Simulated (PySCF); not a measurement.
**[La(CO)]3+ at several levels of theory**

Computed with PySCF 2.14.0 (density fitting, no spin-orbit coupling) at the geometry relaxed with PBE0:

```xyz
3
[La(CO)]3+ (singlet)
La    0.0000    0.0000   -0.6972
C     0.0000    0.0000    2.0477
O     0.0000    0.0000    3.1594
```

| level | basis | state | HOMO (eV) | gap (eV) | charge on La1 (e) | population of f-type functions on La1 (polarisation alone where 4f lies in the core) | dipole about the centre of mass (D) | largest force component (eV/Å) |
| --- | --- | --- | --- | --- | --- | --- | --- | --- |
| PBE0 | La lcecp-1-SVP with ECP46, C def2-SVP, O def2-SVP | singlet | -27.75 | 7.25 | 2.70 | 0.01 | 3.38 | 0.00 |
| PBE | the same | singlet | -26.10 | 4.68 | 2.65 | 0.01 | 2.82 | 2.10 |
| wB97X | the same | singlet | -30.16 | 12.09 | 2.73 | 0.01 | 3.71 | 0.19 |

In the lcecp rows the 4f levels are missing from HOMO and gap, and the state counts the valence alone.

Charges are Mulliken's, which hang on the basis. The relaxation used the grid (50, 194), these runs (75, 302) or, all-electron (x2c bases, spin-free X2C Hamiltonian), (99, 590).

(1) What does PBE0 with La lcecp-1-TZVP with ECP46, C def2-TZVP, O def2-TZVP give here?

Results:

(1) state singlet, HOMO (eV) -27.64, gap (eV) 7.21, charge on La1 (e) 2.72, population of f-type functions on La1 (polarisation alone where 4f lies in the core) 0.01, dipole about the centre of mass (D) 3.27, largest force component (eV/Å) 0.66. Time: 3.7 s on 2 threads of Arm Neoverse V2 (shared host), from free ions and atoms.
